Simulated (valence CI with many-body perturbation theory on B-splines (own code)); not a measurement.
## Db²²⁺: magnetic and hyperfine properties of the levels

Calculated by configuration interaction combined with many-body perturbation theory (CI+MBPT): five valence electrons over a frozen Dirac-Fock core [Xe] 4f14 5d10, a basis of 7 s, 7 p, 7 d, 7 f, 4 g, 2 h functions for each j, with the one-electron correlation potential Σ1, the two-electron term Σ2, the three-electron term Σ3, Breit, model QED; selected CI, second order for the rest, scaled by the run's own slope (own B-spline code, finite nucleus).

No measured levels were compared; by estimate terms of the open shell hold to a few per cent of their energy, and close levels can change places; configurations with another count of f electrons can be misplaced by thousands of cm⁻¹. Among the levels kept, up to 1200 cm⁻¹ of a level comes from second order outside the variational space, and about a tenth of that is noise between levels of different J, which matters for small intervals. The start configuration was taken from a lighter ion of the sequence.

A/g_I is the dipole constant over the nuclear g factor μ/I (μ in nuclear magnetons, uniformly magnetised nucleus), B/Q the quadrupole constant per barn. Both hold the static response of the core; the bare values leave it out. Large factors of s and p1/2 electrons are usually good to 5 to 10 %; those of open d and f shells near neutrality can be off by tens of per cent, and small factors of p3/2, d and f electrons come from cancelling terms and can be off by a factor of two or in sign, in half-filled shells by more. B is blank for J = 1/2, where it vanishes, and for nearly pure S terms. Energies count from the lowest level.

Levels are named by their leading jj configuration (3d3/2^4 stands for four electrons in 3d with j = 3/2), which in mixed levels can hold well under half, so a name can repeat and another be missing. Letters in brackets count levels of one name in rising energy.

| Level | E (cm⁻¹) | g | A/g_I (MHz) | A/g_I bare | B/Q (MHz/b) | B/Q bare |
| --- | --- | --- | --- | --- | --- | --- |
| (5f5/2^3 6s^2) J=9/2 | 0.0 | 0.796 | 2900 | 2940 | 809 | 682 |
| (5f5/2^3 6s^2) J=3/2 | 20993 | 0.772 | 2540 | 2520 | -415 | -369 |
| (5f5/2^2 5f7/2 6s^2) J=11/2 [a] | 33441 | 0.976 | 2370 | 2720 | 1790 | 1270 |
| (5f5/2^3 6s^2) J=5/2 | 34748 | 0.779 | 2990 | 2900 | 758 | 598 |
| (5f5/2^2 5f7/2 6s^2) J=9/2 [a] | 46431 | 1.007 | 2360 | 2920 | -1730 | -1360 |
| (5f5/2^2 5f7/2 6s^2) J=13/2 | 51670 | 1.036 | 2250 | 2830 | 4590 | 3250 |
| (5f5/2^2 5f7/2 6s^2) J=3/2 [a] | 52935 | 1.344 | 1300 | 2450 | -1470 | -1230 |
| (5f5/2^2 5f7/2 6s^2) J=5/2 [a] | 52937 | 0.975 | 2340 | 2570 | -3400 | -2600 |
| (5f5/2^2 5f7/2 6s^2) J=7/2 [a] | 55149 | 1.006 | 2370 | 2890 | -3780 | -2870 |
| (5f5/2^2 5f7/2 6s^2) J=7/2 [b] | 63088 | 1.067 | 2100 | 2500 | 2050 | 1410 |
| (5f5/2^2 5f7/2 6s^2) J=15/2 | 63349 | 1.062 | 2150 | 2880 | 8040 | 5680 |
| (5f5/2^2 5f7/2 6s^2) J=3/2 [b] | 71131 | 1.061 | 2260 | 3010 | 964 | 842 |
| (5f5/2^2 5f7/2 6s^2) J=1/2 | 71138 | 0.271 | 4660 | 5100 |  |  |
| (5f5/2^2 5f7/2 6s^2) J=5/2 [b] | 71323 | 1.131 | 2100 | 2950 | 3270 | 2490 |
| (5f5/2^2 5f7/2 6s^2) J=11/2 [b] | 71731 | 1.061 | 2100 | 2670 | 3080 | 2020 |
| (5f5/2^2 5f7/2 6s^2) J=9/2 [b] | 76327 | 1.127 | 1960 | 2650 | 2890 | 1930 |
| (5f5/2 5f7/2^2 6s^2) J=13/2 [a] | 79122 | 1.017 | 2290 | 2540 | 4790 | 3550 |
| (5f5/2 5f7/2^2 6s^2) J=9/2 [a] | 89140 | 1.074 | 2170 | 2770 | -2320 | -1690 |
| (5f5/2 5f7/2^2 6s^2) J=15/2 | 91474 | 1.071 | 2100 | 2580 | 7350 | 5280 |
| (5f5/2 5f7/2^2 6s^2) J=7/2 [a] | 91511 | 1.059 | 2110 | 2390 | -3280 | -2440 |
| (5f5/2 5f7/2^2 6s^2) J=11/2 [a] | 93748 | 1.075 | 2050 | 2410 | 1390 | 898 |
| (5f5/2 5f7/2^2 6s^2) J=3/2 [a] | 94953 | 1.251 | 1590 | 1970 | -598 | -362 |
| (5f5/2 5f7/2^2 6s^2) J=5/2 [a] | 101910 | 1.182 | 2000 | 2620 | -3840 | -2880 |
| (5f5/2 5f7/2^2 6s^2) J=9/2 [b] | 104370 | 1.054 | 2170 | 2380 | 3010 | 2220 |
| (5f5/2 5f7/2^2 6s^2) J=7/2 [b] | 104380 | 1.335 | 1380 | 2600 | 6500 | 4620 |
| (5f5/2 5f7/2^2 6s^2) J=1/2 | 106890 | 0.388 | 6090 | 5770 |  |  |
| (5f5/2 5f7/2^2 6s^2) J=11/2 [b] | 107280 | 1.114 | 2030 | 2720 | 943 | 612 |
| (5f5/2^4 6s) J=7/2 | 107730 | 0.544 | -106000 | -102000 | -2790 | -2040 |
| (5f5/2 5f7/2^2 6s^2) J=13/2 [b] | 111100 | 1.058 | 2240 | 2760 | 4680 | 3530 |
| (5f5/2 5f7/2^2 6s^2) J=3/2 [b] | 113290 | 1.012 | 2050 | 2490 | 3330 | 2390 |
| (5f5/2 5f7/2^2 6s^2) J=17/2 | 114450 | 1.057 | 2150 | 2610 | 12600 | 9270 |
| (5f5/2 5f7/2^2 6s^2) J=5/2 [b] | 118490 | 1.002 | 2580 | 3220 | -263 | -134 |
| (5f5/2^4 6s) J=9/2 | 118700 | 0.898 | 66200 | 62600 | -2930 | -2200 |
| (5f7/2^3 6s^2) J=15/2 | 127920 | 1.069 | 2090 | 2290 | 6800 | 5020 |
| (5f7/2^3 6s^2) J=9/2 | 128120 | 1.125 | 2120 | 2690 | -669 | -449 |
| (5f5/2^4 6s) J=3/2 | 129920 | 0.585 | -170000 | -161000 | 2400 | 1870 |
| (5f5/2 5f7/2^2 6s^2) J=7/2 [c] | 132180 | 1.034 | 2110 | 1850 | 9470 | 7020 |
| (5f5/2^4 6s) J=5/2 | 133620 | 1.189 | 171000 | 163000 | 2920 | 2240 |
| (5f5/2 5f7/2^2 6s^2) J=7/2 [d] | 137500 | 1.087 | 1860 | 2670 | 2210 | 1610 |
| (5f5/2^3 5f7/2 6s) J=11/2 [a] | 139300 | 1.038 | 48700 | 46600 | -1830 | -1470 |

The run behind this took 32 min (wall time) on one thread of Intel Xeon at 2.3 GHz. The host was shared, so the time is rough.
